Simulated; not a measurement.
Results of a calculation; reference values are marked as such.
Question: The mean radii <r> (bohr) of the occupied orbitals of an atom or ion are listed with their occupations. Level of theory: scalar-relativistic Kohn-Sham, exchange-only B88, spin-polarised, spherical densities, point nucleus (a radial shooting solver on a logarithmic mesh with Libxc functionals).

| orbital | occ. | <r> |
|---|---|---|
| 1s up | 1 | 0.01553 |
| 1s down | 1 | 0.01553 |
| 2s up | 1 | 0.06535 |
| 2s down | 1 | 0.06535 |
| 2p up | 3 | 0.05967 |
| 2p down | 3 | 0.05967 |
| 3s up | 1 | 0.1687 |
| 3s down | 1 | 0.1687 |
| 3p up | 3 | 0.1711 |
| 3p down | 3 | 0.1711 |
| 3d up | 5 | 0.1551 |
| 3d down | 5 | 0.1551 |
| 4s up | 1 | 0.3700 |
| 4s down | 1 | 0.3700 |
| 4p up | 3 | 0.3954 |
| 4p down | 3 | 0.3954 |
| 4d up | 5 | 0.4143 |
| 4d down | 5 | 0.4143 |
| 4f up | 7 | 0.4291 |
| 4f down | 7 | 0.4290 |
| 5s up | 1 | 0.8089 |
| 5s down | 1 | 0.8089 |
| 5p up | 3 | 0.9209 |
| 5p down | 3 | 0.9201 |
| 5d up | 5 | 1.175 |
| 5d down | 5 | 1.165 |
| 6s up | 1 | 1.989 |
| 6s down | 1 | 1.963 |
| 6p up | 2 | 2.496 |

Name the element and its charge. Open shells, if any, are filled with parallel spins first.

Answer: Z = 84, polonium, charge +2: Po2+ in [Hg] 6p2. The 1s radius gives Z: for a bare nucleus <r> = (2 gamma + 1)/(2Z) with gamma = sqrt(1 - (Z/c)^2), 0.01536 bohr for Z = 84, and screening makes it slightly larger (0.01553 here). The occupations add up to 82, and the charge is Z minus that.

The calculation behind this took 0.47 s of wall time on one thread (processor not recorded).
